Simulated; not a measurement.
Results of a calculation; reference values are marked as such.
All-electron atom: Pb+ in [Hg] 6p1 (the NIST ground configuration).

Code: a radial shooting solver on a logarithmic mesh with Libxc functionals. Model: scalar-relativistic Kohn-Sham, PBE, spin-unpolarised, spherical densities, finite nucleus; Fermi nuclear charge, rms radius 5.5012 fm.

Energy parts (Ry):
part                        energy
total                  -41751.6359
kinetic                 47155.8726
electron-nucleus      -104168.0480
Hartree                 16032.7691
exchange-correlation     -772.2295

Orbitals (lengths in bohr, moments of r in powers of bohr; r(max) is where P^2 peaks):
| orbital | occ. | eigenvalue (Ry) | <r> | <r^2> | r(max) | <r^4> |
|---|---|---|---|---|---|---|
| 1s | 2 | -6473.893 | 0.01606 | 0.0003575 | 0.009847 | 3.537e-07 |
| 2s | 2 | -1158.500 | 0.06762 | 0.005422 | 0.05717 | 0.00005104 |
| 2p | 6 | -994.2386 | 0.06144 | 0.004618 | 0.04761 | 0.00004235 |
| 3s | 2 | -278.5395 | 0.1746 | 0.03487 | 0.1612 | 0.001831 |
| 3p | 6 | -231.4102 | 0.1765 | 0.03612 | 0.1613 | 0.002043 |
| 3d | 10 | -183.2226 | 0.1599 | 0.02993 | 0.1314 | 0.001568 |
| 4s | 2 | -63.49739 | 0.3843 | 0.1666 | 0.3623 | 0.03997 |
| 4p | 6 | -48.04415 | 0.4100 | 0.1909 | 0.3823 | 0.05370 |
| 4d | 10 | -30.12169 | 0.4310 | 0.2143 | 0.3884 | 0.07224 |
| 5s | 2 | -11.15298 | 0.8538 | 0.8167 | 0.7890 | 0.9594 |
| 4f | 14 | -10.33520 | 0.4538 | 0.2467 | 0.3498 | 0.1191 |
| 5p | 6 | -6.87583 | 0.9770 | 1.077 | 0.8819 | 1.727 |
| 5d | 10 | -2.12114 | 1.300 | 1.966 | 1.072 | 6.689 |
| 6s | 2 | -1.41230 | 2.246 | 5.695 | 1.945 | 49.70 |
| 6p | 1 | -0.72462 | 3.015 | 10.37 | 2.519 | 172.9 |

The highest occupied level is 6p at -9.859 eV. For comparison, the ionisation energy in NIST's Atomic Spectra Database is 15.032 eV (measured). In exact Kohn-Sham theory the highest level is minus the ionisation energy, but local and semilocal functionals leave it too shallow, through self-interaction and a potential that decays too fast; potentials with the right tail come closer. The electron density at the nucleus is 2.955e+06 e/bohr^3 (large components only). The density falls to 0.001 e/bohr^3 at r = 4.23 bohr.

Beside tabulated values, note that spin-unpolarised runs miss the spin-polarisation part of the exchange energy of open shells, and scalar-relativistic runs lack spin-orbit coupling.

Timing: the calculation behind this took 0.15 s of wall time on one thread of Arm Neoverse V2. The host was shared with other jobs.
